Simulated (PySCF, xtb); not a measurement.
C6H4N2O2, SMILES c1coc(-c2nnco2)c1. Other conformers were not sampled.

Harmonic wavenumbers (cm⁻¹) from GFN2-xTB run with xtb at its own minimum, in rising order: 68, 118, 124, 335, 394, 437, 587, 626, 655, 718, 781, 808, 826, 850, 860, 882, 954, 968, 1038, 1064, 1073, 1116, 1124, 1148, 1198, 1227, 1311, 1385, 1420, 1494, 1510, 1598, 3171, 3187, 3197, 3201.

What does PBE-D3(BJ)/def2-SVP (PySCF) give at its own minimum? (Estimate from the structure and the level; the computed values follow.)

73, 123, 141, 327, 394, 454, 593, 638, 656, 731, 734, 784, 809, 871, 874, 891, 947, 952, 996, 1025, 1066, 1090, 1120, 1173, 1211, 1228, 1338, 1408, 1444, 1501, 1519, 1646, 3192, 3206, 3219, 3220. Paired by order, the mean absolute difference is 17 cm⁻¹ and the zero-point energies are 59.3 and 59.5 kcal/mol.
